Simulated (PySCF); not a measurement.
## Computed data sheet: `O=C(F)c1cc([SiH3])cs1`

Compound: C₅H₅FOSSi.
Cartesian coordinates in Å at the GFN2-xTB level; atoms count from 1:
```xyz
14
C5H5FOSSi angstrom
O      3.9427   -0.2577   -0.3938
C      2.9495    0.0523    0.1752
F      3.0473    0.6865    1.3925
C      1.5723   -0.1252   -0.1980
C      0.4396    0.2469    0.4880
C     -0.7542   -0.0907   -0.1754
Si    -2.4807    0.2921    0.4787
C     -0.4872   -0.7163   -1.3641
S      1.1789   -0.9075   -1.6964
H      0.4770    0.7445    1.4407
H     -2.8216    1.6643    0.0999
H     -2.4492    0.1492    1.9335
H     -3.4111   -0.6579   -0.1290
H     -1.2039   -1.0810   -2.0740
```

Among its groups: aromatic ring with sulfur, C–F bond, Si–H bond and C–Si bond.

**GFN2-xTB geometry**

```
Rotational constants A, B, C of the GFN2-xTB geometry : 2.336, 0.700, 0.542 GHz
```

**PBE0/def2-SVPD ground state and vertical TDDFT (core frozen in the response) (PySCF)**

```
Dipole moment                                                     : 4.43 D
HOMO energy                                                       : -7.86 eV
LUMO energy                                                       : -2.35 eV
HOMO–LUMO gap                                                     : 5.51 eV
Lowest singlet excitation                                         : 4.83 eV (257 nm, f = 0.119)
Lowest triplet excitation (Tamm–Dancoff)                          : 3.25 eV
Static isotropic polarisability                                   : 107.9 au
Electronic spatial extent ⟨r²⟩ about the centre of nuclear charge : 1915 bohr²
```

PBE0/pcSseg-1 ground state and GIAO shieldings, non-relativistic (PySCF):

```
Lowest Hirshfeld atomic charge                              : -0.23 e on O1
Highest Hirshfeld atomic charge                             : +0.32 e on Si7
13C chemical shifts (computed TMS as zero) by class         : 159.9 (C2), 155.6 (C8), 149.9 (C5), 138.9 (C4), 135.2 (C6) ppm
1H chemical shifts (computed TMS as zero) by class          : 8.11 (H10), 7.86 (H14), 4.59 (H11/H12/H13) ppm
Isotropic shieldings of nuclei other than C and H, by class : -90 (O1), 145 (F3), 428 (Si7), 221 (S9) ppm
Mayer bond orders between heavy atoms                       : O1–C2 2.04, C2–F3 0.96, C2–C4 1.04, C4–C5 1.44, C5–C6 1.29, C6–Si7 0.86, C6–C8 1.50, C8–S9 1.22, S9–C4 1.14
```

Monoisotopic mass from the formula: 159.9814 u.

The vertical singlet–triplet gap S1 − T1 is 1.58 eV (TDDFT singlet less Tamm–Dancoff triplet; S1: HOMO→LUMO, weight 0.73; T1: HOMO→LUMO, weight 0.82). The polarisability is 15.98 Å³ as a volume (1 au = 0.148185 Å³), or 1.32 au for each of the 82 electrons. In atomic units the dipole is 1.74 e·bohr (1 au = 2.5417 D). The rotational constants make it an asymmetric top with κ = (2B − A − C)/(A − C) = -0.82, nearer the prolate limit (−1). S1 lies 0.68 eV below the HOMO–LUMO gap; its leading configuration is HOMO→LUMO, weight 0.73. The largest Löwdin shares of the LUMO are 0.17 on C8, 0.15 on S9, 0.14 on C5 and 0.14 on C2. In wavenumbers S1 is 39000 cm⁻¹ (1 eV = 8065.54 cm⁻¹).

Isolated species at its GFN2-xTB geometry (one conformer only).

Wall times with 14 atoms in the input: PBE0/pcSseg-1 NMR shielding, 32 s on one thread of Intel Xeon 6975P-C; TDDFT PBE0/def2-SVPD, 2 min on one thread (processor not recorded). This isn't a like-for-like benchmark. Some hosts were shared, so the times are rough.
